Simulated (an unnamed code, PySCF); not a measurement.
Gas-phase reaction (SMILES): C[O][Al]([F])[F] + O (H2O) -> [OH][Al]([F])[F] + CO (CH4O) [methanol]; water cleaves one Al-O bond, a model of a ligand-exchange step.

Geometries: B3LYP-D3(BJ)/def2-TZVP minima from the unnamed code, one conformer each, not searched for the lowest. Valence correlation only, unless marked. No spin-orbit coupling. No relativistic terms. CBS(X,Y): correlation extrapolated as X^-3; Hartree-Fock from the larger set. Thermal terms are rigid-rotor harmonic-oscillator values from B3LYP-D3(BJ) frequencies (unnamed code or PySCF) at 298.15 K and 1 atm. 1 Eh = 627.5095 kcal/mol.

```csv
species,"E, CCSD(T)/CBS(cc-pV(T+d)Z,cc-pV(Q+d)Z) (unnamed code) (Eh)","E, PBE/def2-TZVPD (unnamed code) (Eh)",H - E (Eh)
C[O][Al]([F])[F],-556.82056,-557.13531,0.05501
O (H2O),-76.37426,-76.38111,0.02495
[OH][Al]([F])[F],-517.58631,-517.88599,0.02471
CO (CH4O),-115.60979,-115.63215,0.05533
```

**Question.** Work out ΔE and ΔH at 298.15 K at the first level, then ΔH at the second.

**Answer.** 
1. ΔE = [(-517.58631) + (-115.60979)] - [(-556.82056) + (-76.37426)] = -0.00128 Eh = -0.8 kcal/mol at CCSD(T)/CBS(cc-pV(T+d)Z,cc-pV(Q+d)Z).
2. The terms H - E add up to 0.00008 Eh, so ΔH = (-0.00128 + (0.00008))×627.5095 = -0.8 kcal/mol.
3. At PBE/def2-TZVPD the same steps give ΔE = -1.1 and ΔH = -1.0 kcal/mol, slightly more exothermic than at the first level.
4. These values are not checked against measurement here, since the tables used lack a sound gas-phase enthalpy of formation for at least one species.
